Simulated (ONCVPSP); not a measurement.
## platinum (Pt) ONCV: all-electron and pseudo phase curves

* Element: platinum
* Generator: ONCVPSP 4.0.1
* Type: optimised norm-conserving Vanderbilt (ONCV)
* Functional: PBE
* Relativity: scalar-relativistic
* Frozen core: [Kr] 4d10 4f14
* Valence charge: 18
* Reference configuration: 5s2 5p6 5d9 6s1
* Partial waves: 5s+6s: rc 1.80 bohr, ncon 5, nbas 9, qcut 7.6 1/bohr, 2 projectors; 5p: rc 1.85 bohr, ncon 3, nbas 7, qcut 8 1/bohr, 2 projectors, debl 0.5 Ha; 5d: rc 1.70 bohr, ncon 4, nbas 8, qcut 7.9 1/bohr, 2 projectors, debl 1.6 Ha
* Local potential: polynomial inside 1.45 bohr (lpopt 4, dvloc0 -1 Ha)
* Core correction: none

In the p channel the program set the typed energies aside and used -2.059, 0.250 Ha.

The phase is arctan(r·R′/R) of the radial function R(r), unwrapped; energies in Ha, scanned from -5 to 5 Ha. A pole is an energy at which the radial function vanishes at the test radius. The pseudo phase is shifted by a multiple of π to meet the all-electron one at the reference energy, and phase errors are pseudo minus all-electron; the curves can meet again beyond the range given. Levels narrower than the energy grid can be missing from the lists of poles.

```json
{"channel": "s", "radius (bohr)": "1.83", "reference energy (Ha)": "-0.21", "poles, all-electron": "-3.61, 4.20", "poles, pseudo": "-3.61, 4.37", "unbroken range about the reference energy with phases within 0.05 rad": "the whole range", "phase error 1 Ha above the reference energy (rad)": "+0.002"}
{"channel": "p", "radius (bohr)": "1.88", "reference energy (Ha)": "-2.06", "poles, all-electron": "-1.77", "poles, pseudo": "-1.77", "unbroken range about the reference energy with phases within 0.05 rad": "the whole range", "phase error 1 Ha above the reference energy (rad)": "+0.000"}
{"channel": "d", "radius (bohr)": "1.72", "reference energy (Ha)": "-0.23", "poles, all-electron": "1.08", "poles, pseudo": "1.08", "unbroken range about the reference energy with phases within 0.05 rad": "the whole range", "phase error 1 Ha above the reference energy (rad)": "+0.000"}
```

Phases in the p channel:

```
E (Ha)  all-electron  pseudo
 -4.96         1.332   1.332
 -4.72         1.321   1.321
 -4.48         1.308   1.308
 -4.24         1.292   1.292
 -4.00         1.273   1.273
 -3.76         1.248   1.249
 -3.52         1.216   1.216
 -3.28         1.169   1.170
 -3.04         1.095   1.095
 -2.80         0.951   0.951
 -2.56         0.563   0.563
 -2.32        -0.589  -0.589
 -2.08        -1.309  -1.309
 -1.84        -1.536  -1.535
 -1.60        -1.644  -1.644
 -1.36        -1.713  -1.713
 -1.12        -1.768  -1.768
 -0.88        -1.818  -1.818
 -0.64        -1.868  -1.868
 -0.40        -1.924  -1.924
 -0.16        -1.991  -1.991
  0.08        -2.077  -2.077
  0.32        -2.194  -2.194
  0.56        -2.362  -2.362
  0.80        -2.616  -2.615
  1.04        -2.980  -2.979
  1.28        -3.407  -3.406
  1.52        -3.772  -3.771
  1.76        -4.026  -4.025
  2.00        -4.194  -4.193
  2.24        -4.308  -4.307
  2.48        -4.389  -4.388
  2.72        -4.450  -4.449
  2.96        -4.497  -4.496
  3.20        -4.534  -4.533
  3.44        -4.565  -4.564
  3.68        -4.591  -4.590
  3.92        -4.614  -4.613
  4.16        -4.633  -4.632
  4.40        -4.651  -4.650
  4.64        -4.667  -4.666
  4.88        -4.682  -4.681
```

Run time: the ONCVPSP run behind this took 5.1 s on one thread (processor not recorded).
